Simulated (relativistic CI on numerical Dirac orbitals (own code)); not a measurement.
Slater and spin-orbit integrals, Lv94+

Method of calculation: Dirac-Coulomb-Breit CI, KLI orbitals optimised for each configuration, a model potential for QED, unscaled Slater integrals (own radial code, finite nucleus).

Slater integrals F^k, G^k are unscaled and averaged over j, outside the closed core [Ne]; ζ comes from projecting the Hamiltonian with its Breit term on Σ l·s of the shell.

- 3s2 3p6 3d4: F^2(3d,3d) = 1.0471e+06, F^4(3d,3d) = 675950, ζ(3d) = 1.9129e+06 cm⁻¹; <r>(3d) = 0.09722, <r^2>(3d) = 0.01096 (bohr units).
- 3s2 3p5 3d5: ζ(3p) = 1.8873e+07, F^2(3d,3d) = 1.0467e+06, F^4(3d,3d) = 675630, F^2(3p,3d) = 922640, G^1(3p,3d) = 989190, G^3(3p,3d) = 652750, ζ(3d) = 1.906e+06 cm⁻¹; <r>(3p) = 0.1035, <r^2>(3p) = 0.01267, <r>(3d) = 0.09726, <r^2>(3d) = 0.01096 (bohr units).
- 3s2 3p4 3d6: F^2(3p,3p) = 893170, ζ(3p) = 1.8879e+07, F^2(3d,3d) = 1.0462e+06, F^4(3d,3d) = 675280, F^2(3p,3d) = 922460, G^1(3p,3d) = 989320, G^3(3p,3d) = 652730, ζ(3d) = 1.8991e+06 cm⁻¹; <r>(3p) = 0.1035, <r^2>(3p) = 0.01268, <r>(3d) = 0.09729, <r^2>(3d) = 0.01097 (bohr units).

(1) Give the Racah parameters of the d shell in 3s2 3p6 3d4.

Averages of the first 10 configurations, taken without configuration mixing, which lowers the lowest level and can move excited configurations by several eV; other configurations of the list can lie among them:

```json
{"Configuration": "3s2 3p6 3d4", "Parity": "even", "States": "210", "Average energy above the lowest level (eV)": "1434.5"}
{"Configuration": "3s2 3p5 3d5", "Parity": "odd", "States": "1512", "Average energy above the lowest level (eV)": "3535.7"}
{"Configuration": "3s2 3p4 3d6", "Parity": "even", "States": "3150", "Average energy above the lowest level (eV)": "5652.2"}
{"Configuration": "3s 3p6 3d5", "Parity": "even", "States": "504", "Average energy above the lowest level (eV)": "6326.9"}
{"Configuration": "3p6 3d6", "Parity": "even", "States": "210", "Average energy above the lowest level (eV)": "11241.2"}
{"Configuration": "3s2 3p6 3d3 4s", "Parity": "even", "States": "240", "Average energy above the lowest level (eV)": "6315.3"}
{"Configuration": "3s 3p5 3d6", "Parity": "odd", "States": "2520", "Average energy above the lowest level (eV)": "8425.3"}
{"Configuration": "3s2 3p6 3d3 4p", "Parity": "odd", "States": "720", "Average energy above the lowest level (eV)": "7390.4"}
{"Configuration": "3s2 3p6 3d3 4d", "Parity": "even", "States": "1200", "Average energy above the lowest level (eV)": "8221.7"}
{"Configuration": "3s2 3p5 3d4 4s", "Parity": "odd", "States": "2520", "Average energy above the lowest level (eV)": "8402.4"}
```

Answers

(1) B = F²/49 − 5F⁴/441 = 13706 cm⁻¹ and C = 35F⁴/441 = 53647 cm⁻¹.

Run time: the run behind this took 1.3 s on one thread (processor not recorded).
